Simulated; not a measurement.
All-electron atom: Lr XI in [Rn] 5f7 (the NIST ground configuration).

Method: non-relativistic Kohn-Sham, LB94 model potential, spin-polarised, spherical densities, point nucleus; open shells are filled with parallel spins first (spin-orbit coupling, left out, can overturn this in heavy ions); relativity is left out, which matters for an element this heavy; computed with a radial shooting solver on a logarithmic mesh with Libxc functionals.

Energy parts (hartree):
kinetic: 33579.4187
electron-nucleus: -78998.9349
Hartree: 12405.5427
(The LB94 potential has no energy functional, so no total or exchange-correlation energy is given.)

Orbitals (lengths in bohr, moments of r in powers of bohr):
\begin{tabular}{lrrrr}
orbital & occ. & eigenvalue (hartree) & <r^4> & <1/r> \\ \hline
1s up & 1 & -4684.451 & 2.071e-07 & 102.5 \\
1s down & 1 & -4684.451 & 2.071e-07 & 102.5 \\
2s up & 1 & -837.9371 & 0.00003179 & 24.42 \\
2s down & 1 & -837.9408 & 0.00003179 & 24.42 \\
2p up & 3 & -814.3574 & 0.00001955 & 24.49 \\
2p down & 3 & -814.3601 & 0.00001955 & 24.49 \\
3s up & 1 & -224.8558 & 0.0009845 & 9.717 \\
3s down & 1 & -224.8164 & 0.0009841 & 9.719 \\
3p up & 3 & -212.9388 & 0.0008435 & 9.695 \\
3p down & 3 & -212.9057 & 0.0008431 & 9.696 \\
3d up & 5 & -190.5755 & 0.0005251 & 9.662 \\
3d down & 5 & -190.5576 & 0.0005248 & 9.663 \\
4s up & 1 & -65.59490 & 0.01746 & 4.497 \\
4s down & 1 & -65.58525 & 0.01748 & 4.494 \\
4p up & 3 & -59.84520 & 0.01750 & 4.432 \\
4p down & 3 & -59.83263 & 0.01752 & 4.428 \\
4d up & 5 & -49.04972 & 0.01706 & 4.304 \\
4d down & 5 & -49.02869 & 0.01708 & 4.300 \\
4f up & 7 & -33.93695 & 0.01474 & 4.113 \\
4f down & 7 & -33.89851 & 0.01476 & 4.111 \\
5s up & 1 & -19.96796 & 0.2616 & 2.187 \\
5s down & 1 & -19.86869 & 0.2587 & 2.196 \\
5p up & 3 & -17.55573 & 0.2986 & 2.107 \\
5p down & 3 & -17.44906 & 0.2949 & 2.116 \\
5d up & 5 & -13.21354 & 0.4065 & 1.935 \\
5d down & 5 & -13.09211 & 0.4006 & 1.946 \\
5f up & 7 & -7.79211 & 0.8339 & 1.614 \\
5f down & 0 & -7.64952 & 0.8276 & 1.626 \\
6s up & 1 & -7.53874 & 3.847 & 1.069 \\
6s down & 1 & -7.39503 & 3.986 & 1.057 \\
6p up & 3 & -6.66482 & 4.919 & 1.002 \\
6p down & 3 & -6.53611 & 5.136 & 0.9876 \\
\end{tabular}

The highest occupied level is 6p down at -177.86 eV. The configuration is held as typed, so some empty levels lie below it. The spin density at the nucleus is -0.490 e/bohr^3 (1s 0.009, 2s 0.064, 3s -3.141, 4s 4.792, 5s -7.248, 6s 5.034). For comparison, the ionisation energy in NIST's Atomic Spectra Database is 197 eV (theoretical). In exact Kohn-Sham theory the highest level is minus the ionisation energy, but local and semilocal functionals leave it too shallow, through self-interaction and a potential that decays too fast; potentials with the right tail come closer. The density falls to 0.001 e/bohr^3 at r = 2.67 bohr. The electron density at the nucleus is 7.921e+05 e/bohr^3.

Time and hardware: the run behind this needed 0.25 s of wall time on one thread (processor not recorded).
